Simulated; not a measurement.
Reactions of `C[Se]B(C)F`.

Program: an electronic-structure code. Geometries: PBE0-D4/def2-TZVP. ΔE: electronic, gas phase. CBS: MP2 limit from def2 TZ/QZ plus the TZ coupled-cluster correction, frozen cores. This one scheme is used for every species. Functionals use def2-TZVPP. For Se outer-core shells are correlated without core-valence functions, which leaves a few kJ/mol of doubt a bond. Scalar relativity is left out up to krypton. One conformer a species, not always the lowest.

| reaction | ωB97M-V (eV) | CCSD(T)/CBS(def2) (eV) |
| --- | --- | --- |
| `C[Se]B(C)F` + acetylene → `C#C[Se]C` + `CBF` | 1.02 | 1.05 |
| `C[Se]B(C)F` + `FBBCl` → `CB(F)BCl` + `C[Se]BF` | -0.07 | -0.06 |
| `C[Se]B(C)F` + `NC(F)[SiH2]O` → `CB(F)C(N)F` + `C[Se][SiH2]O` | -0.08 | -0.05 |
| `C[Se]B(C)F` + `C#C[SiH2]CN` → `C#C[SiH2]B(C)F` + `C[Se]CN` | 1.19 | 1.18 |

Largest T1 diagnostic: 0.014, for `FBBCl`.

Wall times of runs on species here: CCSD(T)/def2-TZVPP single point (13 runs), 1.1 s to 8.1 min each. They ran on 2 to 4 threads of various AMD EPYC, Arm Neoverse and Intel Xeon processors (where recorded). Some shared hosts; development build.
